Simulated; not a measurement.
At, 85 electrons, occupied as [Hg] 6p5 (the NIST ground configuration). Method: scalar-relativistic Kohn-Sham, LDA (Slater exchange, VWN5 correlation), spin-polarised, spherical densities, finite nucleus; open shells are filled with parallel spins first (spin-orbit coupling, left out, can overturn this in heavy ions); Fermi nuclear charge, rms radius 5.5391 fm; hard spherical wall at 6 bohr; computed with a radial shooting solver on a logarithmic mesh with Libxc functionals.

Unscreened Slater integrals over Kohn-Sham orbitals (cm^-1). They are taken over the spin-up orbitals. Empty in this configuration: 7s.

\begin{tabular}{lr}
integral & value \\ \hline
F0(6p,6p) & 78042 \\
F2(6p,6p) & 42356 \\
F0(6p,6s) & 86808 \\
G1(6p,6s) & 52642 \\
F0(6p,5d) & 96518 \\
F2(6p,5d) & 29308 \\
G1(6p,5d) & 10107 \\
G3(6p,5d) & 8831.7 \\
F0(6p,7s) & 60379 \\
G1(6p,7s) & 10999 \\
F0(6s,6s) & 101130 \\
F0(6s,5d) & 120330 \\
G2(6s,5d) & 23108 \\
F0(6s,7s) & 63763 \\
G0(6s,7s) & 4872.4 \\
F0(5d,5d) & 175860 \\
F2(5d,5d) & 92432 \\
F4(5d,5d) & 62145 \\
F0(5d,7s) & 68722 \\
G2(5d,7s) & 4734.8 \\
F0(7s,7s) & 53431 \\
\end{tabular}

Derived for the open shells (J is the average intra-shell exchange parameter used in DFT+U). 6p: J = F2/5 = 8471 cm^-1.

Cost: the run behind this took 0.37 s of wall time on one thread (processor not recorded).
